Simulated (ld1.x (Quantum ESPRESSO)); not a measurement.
Building the PAW potential for Cm (PBE, scalar-relativistic).

The input file (ld1.x (Quantum ESPRESSO) 7.5):

```
&input
   title='Cm', zed=96., rel=1, dft='PBE', iswitch=3,
   config='[Rn] 5f8 6d0 7s2 7p0',
   nld=4, rlderiv=3.85, eminld=-6.0, emaxld=5.0, deld=0.02
 /
 &inputp
   pseudotype=3, lpaw=.true., tm=.true., lloc=-1, rcloc=1.65,
   nlcc=.true., new_core_ps=.true., rcore=1.40,
   which_augfun='BESSEL', rmatch_augfun=1.10,
   file_pseudopw='Cm.UPF', file_wfcaegen='ae.wfc', file_wfcncgen='nc.wfc', file_beta='beta', file_chi='chi', file_wfcusgen='us.wfc'
 /
8
6S  1  0   2.00   0.00  1.80  2.50  0.0
7S  2  0   2.00   0.00  1.80  2.50  0.0
6P  2  1   6.00   0.00  2.45  3.30  0.0
7P  3  1   0.00   0.00  2.45  3.30  0.0
6D  3  2   0.00   0.00  3.00  3.55  0.0
6D  3  2   0.00   3.55  3.00  3.55  0.0
5F  4  3   8.00   0.00  1.30  1.50  0.0
5F  4  3   0.00   0.20  1.30  1.50  0.0
 &test
   configts(1)='5f8 6s2 6p6 6d0 7s2 7p0'
 /
```

Command:

```bash
ld1.x < Cm.in > Cm.out
```

Output (shortened: banner, matrices, multipoles, cross overlaps and the repeated all-electron block are left out):

```
Program LD1 v.7.5
     --------------------------- All-electron run ----------------------------

     Cm
     scalar relativistic calculation

     atomic number is 96.00
     dft =PBE   lsd =0 sic =0 latt =0  beta=0.20 tr2=1.0E-14
     Exchange-correlation= PBE
                           (   1   4   3   4   0   0   0)
     mesh =1295 r(mesh) = 100.54967 a.u. xmin = -7.00 dx = 0.01250
     1 Ry =  13.60569312 eV, c = 137.03599908

     n l     nl                  e(Ry)          e(Ha)          e(eV)
     1 0     1S 1( 2.00)     -9479.9432     -4739.9716   -128981.1979
     2 0     2S 1( 2.00)     -1801.8340      -900.9170    -24515.2003
     2 1     2P 1( 6.00)     -1471.4169      -735.7084    -20019.6463
     3 0     3S 1( 2.00)      -461.0600      -230.5300     -6273.0409
     3 1     3P 1( 6.00)      -370.3568      -185.1784     -5038.9610
     4 0     4S 1( 2.00)      -120.3346       -60.1673     -1637.2354
     4 1     4P 1( 6.00)       -90.7887       -45.3944     -1235.2438
     3 2     3D 1(10.00)      -297.2883      -148.6442     -4044.8136
     5 0     5S 1( 2.00)       -27.1413       -13.5706      -369.2756
     5 1     5P 1( 6.00)       -17.8262        -8.9131      -242.5379
     4 2     4D 1(10.00)       -62.9981       -31.4990      -857.1326
     6 0     6S 1( 2.00)        -3.8686        -1.9343       -52.6346
     5 2     5D 1(10.00)        -8.5473        -4.2737      -116.2926
     4 3     4F 1(14.00)       -34.1904       -17.0952      -465.1844
     6 1     6P 1( 6.00)        -1.7132        -0.8566       -23.3089
     5 3     5F 1( 8.00)        -0.2252        -0.1126        -3.0644
     6 2     6D 1( 0.00)        -0.0761        -0.0380        -1.0352
     7 0     7S 1( 2.00)        -0.2871        -0.1435        -3.9056
     7 1     7P 1( 0.00)        -0.0672        -0.0336        -0.9137

     final scf error:  6.4E-15 reached in  31 iterations

     Etot =  -62451.570763 Ry,  -31225.785381 Ha, -849696.906846 eV

     Ekin =   75031.657466 Ry,   37515.828733 Ha, 1020857.705993 eV
     Encl = -159559.531656 Ry,  -79779.765828 Ha,-2170918.022565 eV
     Eh   =   23096.861049 Ry,   11548.430524 Ha,  314248.803534 eV
     Exc  =   -1020.557621 Ry,    -510.278811 Ha,  -13885.393807 eV

     normalization and overlap integrals

     s(1S/1S) =  1.000000  <r> =   0.0128  <r2> =    0.0002  r(max) =   0.0075
     s(2S/2S) =  1.000000  <r> =   0.0536  <r2> =    0.0034  r(max) =   0.0450
     s(2P/2P) =  1.000000  <r> =   0.0506  <r2> =    0.0031  r(max) =   0.0392
     s(3S/3S) =  1.000000  <r> =   0.1385  <r2> =    0.0220  r(max) =   0.1285
     s(3P/3P) =  1.000000  <r> =   0.1439  <r2> =    0.0240  r(max) =   0.1318
     s(4S/4S) =  1.000000  <r> =   0.2986  <r2> =    0.1006  r(max) =   0.2860
     s(4P/4P) =  1.000000  <r> =   0.3237  <r2> =    0.1189  r(max) =   0.3082
     s(3D/3D) =  1.000000  <r> =   0.1312  <r2> =    0.0201  r(max) =   0.1079
     s(5S/5S) =  1.000000  <r> =   0.6130  <r2> =    0.4199  r(max) =   0.5831
     s(5P/5P) =  1.000000  <r> =   0.6929  <r2> =    0.5386  r(max) =   0.6526
     s(4D/4D) =  1.000000  <r> =   0.3351  <r2> =    0.1291  r(max) =   0.3082
     s(6S/6S) =  1.000000  <r> =   1.3558  <r2> =    2.0557  r(max) =   1.2345
     s(5D/5D) =  1.000000  <r> =   0.8063  <r2> =    0.7382  r(max) =   0.7303
     s(4F/4F) =  1.000000  <r> =   0.3275  <r2> =    0.1250  r(max) =   0.2653
     s(6P/6P) =  1.000000  <r> =   1.7150  <r2> =    3.3246  r(max) =   1.5078
     s(5F/5F) =  1.000000  <r> =   1.3034  <r2> =    2.1831  r(max) =   0.9260
     s(6D/6D) =  1.000000  <r> =   3.8102  <r2> =   18.4369  r(max) =   2.4246
     s(7S/7S) =  1.000000  <r> =   4.0313  <r2> =   18.5021  r(max) =   3.3979
     s(7P/7P) =  1.000000  <r> =   6.4116  <r2> =   47.6165  r(max) =   5.1328

     ------------------------ End of All-electron run ------------------------

     --------------------- Generating PAW atomic setup --------------------

      Generating local potential from pseudized AE potential:
      Matching radius rcloc =   1.6500

      Local pseudo, rcloc= 1.666 Estimated cut-off energy=     9.10 Ry

      Computing core charge for nlcc:

       r > 1.42 : true rho core
      Core charge pseudized with two Bessel functions
      Integrated core pseudo-charge :  11.74
      Wfc-us  6S rcutus= 2.486  Estimated cut-off energy=     9.33 Ry
      Wfc-us  7S rcutus= 2.486  Estimated cut-off energy=    18.88 Ry
      Wfc-us  6P rcutus= 3.273  Estimated cut-off energy=     8.26 Ry
      Wfc-us  7P rcutus= 3.273  Estimated cut-off energy=    15.44 Ry
      Wfc-us  6D rcutus= 3.528  Estimated cut-off energy=     9.12 Ry
      Wfc-us  6D rcutus= 3.528  Estimated cut-off energy=    11.60 Ry
      Wfc-us  5F rcutus= 1.508  Estimated cut-off energy=    69.42 Ry
      Wfc-us  5F rcutus= 1.508  Estimated cut-off energy=    71.73 Ry

     Required augmentation: BESSEL   radius:    1.100000
     Suggested rho cutoff for augmentation: 127.04 Ry

     Estimated PAW energy =-1181.428366 Ryd

     ------------------- End of pseudopotential generation -------------------

     Computing logarithmic derivative in   3.82639
     Computing logarithmic derivative in   3.82639
     Computing the partial wave expansion
     R is outside the sphere for l=    0 j= 0.00
     R is outside the sphere for l=    0 j= 0.00
     R is outside the sphere for l=    1 j= 0.00
     R is outside the sphere for l=    1 j= 0.00
     R is outside the sphere for l=    2 j= 0.00
     R is outside the sphere for l=    2 j= 0.00
     R is outside the sphere for l=    3 j= 0.00
     R is outside the sphere for l=    3 j= 0.00

     ---------------------- Testing the pseudopotential ----------------------

     Cm
     scalar relativistic calculation

     atomic number is 96.00   valence charge is 18.00
     dft = SLA  PW   PBX  PBC   lsd =0 sic =0 latt =0  beta=0.20 tr2=1.0E-14
     mesh =1295 r(mesh) = 100.54967 xmin = -7.00 dx = 0.01250

     n l     nl             e AE (Ry)        e PS (Ry)    De AE-PS (Ry)
     4 3     5F   1( 8.00)       -0.22523       -0.22513       -0.00011
     1 0     6S   1( 2.00)       -3.86857       -3.86856       -0.00002
     2 1     6P   1( 6.00)       -1.71317       -1.71312       -0.00005
     3 2     6D   1( 0.00)       -0.07609       -0.07608       -0.00001
     2 0     7S   1( 2.00)       -0.28706       -0.28708        0.00002
     3 1     7P   1( 0.00)       -0.06715       -0.06718        0.00003

     eps = 1.3E-15  iter = 22

     Etot =  -62451.570763 Ry,  -31225.785381 Ha, -849696.906846 eV
     Etotps = -1181.428359 Ry,    -590.714180 Ha,  -16074.151704 eV

     Ekin =     395.554219 Ry,     197.777110 Ha,    5381.789322 eV
     Encl =    -734.148269 Ry,    -367.074134 Ha,   -9988.596049 eV
     Ehrt =     177.723880 Ry,      88.861940 Ha,    2418.056566 eV
     Ecxc =   -1020.558190 Ry,    -510.279095 Ha,  -13885.401543 eV
     (Ecc =     -23.650313 Ry,     -11.825157 Ha,    -321.778902 eV)

     ---------------------- End of pseudopotential test ----------------------
```

Note: ghost state, extra bound levels that the all-electron valence spectrum of the same l lacks: s at -21.8 eV (p not tested). A true bound ghost makes a file unfit for plane-wave use. Its overlap operator is not positive definite in a basis up to 400 Ry (lowest eigenvalue p -0.59), so the file is unfit for use: the generalised eigenproblem breaks down once the basis is large enough, and its test numbers describe a broken file.

Generation and configuration tests took about 7 s on one core of a shared server CPU.

Transferability test of the new file with ld1.x, input:

```
&input
   title='Cm', zed=96., rel=1, dft='PBE', iswitch=2,
   config='[Rn] 5f8 6d0 7s2 7p0'
 /
 &test
   file_pseudo='Cm.UPF', nconf=8,
   configts(1)='5f8 6s2 6p6 6d0 7s2 7p0',
   configts(2)='5f7 6s2 6p6 6d1 7s2 7p0',
   configts(3)='5f7 6s2 6p6 6d1 7s1 7p0',
   configts(4)='5f7 6s2 6p6 6d1 7s0 7p0',
   configts(5)='5f6 6s2 6p6 6d1 7s2 7p0',
   configts(6)='5f7 6s2 6p5 6d1 7s2 7p0',
   configts(7)='5f7 6s2 6p6 6d1.5 7s1.5 7p0',
   configts(8)='5f7 6s2 6p6 6d1 7s0 7p1'
 /
```

```bash
ld1.x < Cm.test.in > Cm.test.out
```

Pseudopotential blocks of its output, shortened (energy terms left out):

```
     ---------------------- Testing the pseudopotential ----------------------

     n l     nl             e AE (Ry)        e PS (Ry)    De AE-PS (Ry)
     4 3     5F   1( 8.00)       -0.22523       -0.22513       -0.00011
     1 0     6S   1( 2.00)       -3.86857       -3.86856       -0.00002
     2 1     6P   1( 6.00)       -1.71317       -1.71312       -0.00005
     3 2     6D   1( 0.00)       -0.07609       -0.07608       -0.00001
     2 0     7S   1( 2.00)       -0.28706       -0.28708        0.00002
     3 1     7P   1( 0.00)       -0.06715       -0.06718        0.00003

     eps = 1.2E-15  iter = 22

     Etot =  -62451.570762 Ry,  -31225.785381 Ha, -849696.906839 eV
     Etotps = -1181.428359 Ry,    -590.714180 Ha,  -16074.151703 eV

     ---------------------- End of pseudopotential test ----------------------
```

The test run then stopped with an error in new_paw_hamiltonian: “negative rho”.
